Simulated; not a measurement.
A set of 12 reactions (ligand exchange), with CCSD(T)/CBS values in kJ/mol:

```csv
reaction,ΔE
`F[CH2][AlH][F]` + CH₃OH → `C[O][AlH][F]` + `CF`,-168.3
`[Cl][AlH][Cl]` + `BCO` → `BC[O][AlH][Cl]` + HCl,24.7
`[CH3][AlH][B](C)F` + H₂Se → `CB(F)[SeH]` + `[CH3][AlH2]`,-113.7
`[O]=[V]([OH])([OH])[Cl]` + NH₃ → `[NH2][V](=[O])([OH])[OH]` + HCl,87.9
`[CH3][AlH][SiH2]Cl` + HI → `[CH3][AlH][I]` + `[SiH3]Cl`,-164.1
`[CH3][Ge]([CH3])([F])[F]` + HBr → `[CH3][Ge]([F])([F])[Br]` + CH₄,-82.9
`[SiH3]/C=[CH]\[GaH2]` + `N#CO` → `N#C[O][GaH2]` + `C=C[SiH3]`,-105.7
`[CH3][Sn][OH]` + HCl → `[CH3][Sn][Cl]` + H₂O,-73.7
`O[SiH2][NH][AlH2]` + `N[SiH](O)O` → `O[SiH2]N[SiH](O)O` + `[NH2][AlH2]`,-9.7
`[CH3][AlH][B](C)F` + H₂S → `[CH3][AlH][SH]` + `CBF`,-171.1
`[AsH2][InH2]` + `CNC` → `C[N](C)[InH2]` + `[AsH3]`,49.3
`CB(C)Cl` + `O[SiH3]` → `CB(C)O[SiH3]` + HCl,-35.3
```

Program: an electronic-structure code. Geometries: PBE0-D4/def2-TZVP. ΔE: electronic, gas phase. CCSD(T)/CBS is the MP2 limit (def2-TZVPP, def2-QZVPP) plus CCSD(T) − MP2 in def2-TZVPP, frozen cores. This one scheme is used for every species. DFT in def2-TZVPP. B3LYP here is the variant with VWN-RPA as its local correlation; programs differ in this. Elements past krypton have def2 core potentials. For As, Br, Ga, Ge, I, In, Se, Sn, V outer-core shells are correlated without core-valence functions, which leaves a few kJ/mol of doubt a bond. Scalar relativity is left out up to krypton. Each species was taken in one conformer, which may not be the lowest. Close contacts that the SMILES don't draw, and that count in the energies: O···B 1.68 Å in `BCO`.

(1) Give the mean, mean absolute and largest difference (level minus CCSD(T)/CBS, kJ/mol) for: r2SCAN-D4, PBE0-D4, B3LYP-D4, ωB97M-V, B2PLYP, PBE, r2SCAN, PBE0, HF/def2-TZVPP, SCS-MP2/def2-TZVPP, CCSD(T)/def2-TZVPP, MP2/def2-QZVPP, HF/CBS(def2), MP2/CBS(def2). (An estimate is asked.)

The largest T1 diagnostic in the set is 0.033, for `[NH2][V](=[O])([OH])[OH]` (customary mark 0.02).

CCSD(T)/CBS is a level of theory with its own doubt, and the functionals carry their triple-zeta basis error, so these figures describe this set and don't rank the functionals.

## Answers

(1) Computed: 
```json
{"level": "r2SCAN-D4", "mean": "0.3", "mean absolute": "4.2", "largest": "-8.9"}
{"level": "PBE0-D4", "mean": "3.9", "mean absolute": "6.0", "largest": "13.7"}
{"level": "B3LYP-D4", "mean": "-1.3", "mean absolute": "5.0", "largest": "-11.3"}
{"level": "ωB97M-V", "mean": "0.4", "mean absolute": "2.2", "largest": "7.8"}
{"level": "B2PLYP", "mean": "-0.9", "mean absolute": "4.4", "largest": "-15.1"}
{"level": "PBE", "mean": "7.1", "mean absolute": "8.0", "largest": "18.9"}
{"level": "r2SCAN", "mean": "0.6", "mean absolute": "4.5", "largest": "-9.1"}
{"level": "PBE0", "mean": "4.8", "mean absolute": "6.5", "largest": "17.0"}
{"level": "HF/def2-TZVPP", "mean": "-7.8", "mean absolute": "13.5", "largest": "-36.8"}
{"level": "SCS-MP2/def2-TZVPP", "mean": "-1.9", "mean absolute": "5.3", "largest": "14.1"}
{"level": "CCSD(T)/def2-TZVPP", "mean": "0.3", "mean absolute": "2.1", "largest": "5.6"}
{"level": "MP2/def2-QZVPP", "mean": "-1.8", "mean absolute": "6.4", "largest": "19.5"}
{"level": "HF/CBS(def2)", "mean": "-8.3", "mean absolute": "13.9", "largest": "-39.0"}
{"level": "MP2/CBS(def2)", "mean": "-1.8", "mean absolute": "6.8", "largest": "19.1"}
```

Wall-clock times of runs on species here (2 to 14 atoms): PBE0-D4/def2-TZVPP single point (44 runs), 0.2 to 9.6 s each on 2 to 4 threads, plus one NVIDIA H100 GPU for one of the runs; r2SCAN-D4/def2-TZVPP single point (44 runs), 0.45 to 12 s each on 2 to 4 threads, plus one NVIDIA H100 GPU for one of the runs; wB97M-V/def2-TZVPP single point (44 runs), 0.55 to 30 s each on 2 to 4 threads, plus one NVIDIA H100 GPU for one of the runs; CCSD(T)/def2-QZVPP single point (20 runs), 0.95 s to 6.2 min each on 2 to 4 threads, plus one NVIDIA H100 GPU for 5 of the runs; MP2/def2-QZVPP single point (24 runs), 4.3 to 59 s each on 2 to 4 threads, plus one NVIDIA H100 GPU for one of the runs; PBE0-D4/def2-TZVP vibrational analysis (41 runs), 0.8 s to 5.8 min each on 2 to 4 threads. They ran on various AMD EPYC, Arm Neoverse and Intel Xeon processors (where recorded). Some hosts and some GPUs were shared, so the times are rough. The program was a development build.
